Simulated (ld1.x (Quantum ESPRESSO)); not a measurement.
# Md (Z = 101): one change to a TM potential, before and after

| Quantity | Value |
| --- | --- |
| Element | Md |
| Generator | ld1.x (Quantum ESPRESSO) 7.5 |
| Type | norm-conserving Troullier–Martins (Kleinman–Bylander form) |
| Functional | PBE |
| Relativity | scalar-relativistic |
| Frozen core | [Xe] 4f14 5d10 |
| Valence charge | 23 |
| Reference configuration | 5f13 6s2 6p6 6d0 7s2 7p0 |
| Partial waves | 6p (bound): rc 2.20 bohr; 6d (bound, empty): rc 3.70 bohr; 5f (bound): rc 1.35 bohr; 6s (bound): rc 1.20 bohr |
| Local potential | the s channel |
| Core correction | none |

Occupied shells without a wave of their own: 7s. They enter only through the test configuration that unscreens the potential.

Change: all radii scaled by about 1.30 (s 1.56, p 2.86, d 4.82, f 1.76 bohr).

Cutoffs: the cutoffs (Ry, on a coarse ladder) from which the occupation-weighted sum of valence levels, in a spherical-Bessel basis at the reference potential, stays within 10 and 1 mRy of its value at 400 Ry; they do not see the model core or the augmentation charge, which bear on the density cutoff. Errors are all-electron minus pseudo energies relative to the spin-unpolarised reference configuration.

Predict the effect on cutoff, ghosts and configuration errors.

The potential gets softer (160 Ry and 260 Ry → 120 Ry and 200 Ry); of the 7 tests that both files solve, the error grows in 6 and shrinks in 0 by more than 15 % and 0.3 meV (median size 79.1 → 281.2 meV); neither file shows a bound ghost. A larger radius leaves more room for a smooth pseudo-wave, so fewer plane waves are needed. More of the atom is replaced by a form fitted at one configuration, so other configurations suffer.

| quantity | base | changed |
| --- | --- | --- |
| cutoff, loose | 160 Ry | 120 Ry |
| cutoff, tight | 260 Ry | 200 Ry |
| loose cutoff by channel (10 mRy a level) | p 15 Ry, f 140 Ry, s 70 Ry | p 12 Ry, f 100 Ry, s 55 Ry |
| bound ghosts | none | none |
| largest miss of a reference level, eV | 0.05 | 0.20 |
| error for 5f13 6s2 6p6 6d0 7s1 7p0, meV [ΔE 6.81 eV] | -79 | -281 |
| error for 5f13 6s2 6p6 6d0 7s0 7p0, meV [ΔE 19.59 eV] | -208 | -739 |
| error for 5f12 6s2 6p6 6d0 7s0 7p0, meV [ΔE 47.55 eV] | -246 | -1005 |
| error for 5f13 6s2 6p6 6d0.5 7s1.5 7p0, meV [ΔE 1.85 eV] | -29 | -103 |
| error for 5f13 6s2 6p5 6d0 7s2 7p0, meV [ΔE 30.44 eV] | -67 | -65 |
| error for 5f13 6s2 6p6 6d0 7s1 7p1, meV [ΔE 3.46 eV] | -43 | -187 |
| error for 5f12 6s2 6p6 6d1 7s1 7p0, meV [ΔE 14.78 eV] | -101 | -520 |

Base: The 7s level has no wave, so the channel is fitted at the deeper level alone: the likely source of the large errors. Changed file: The 7s level has no wave, so the channel is fitted at the deeper level alone: the likely source of the large errors.

Of two timed runs behind this, the shorter took 4 s of wall time and the longer 5.6 s, on one thread (processor not recorded).
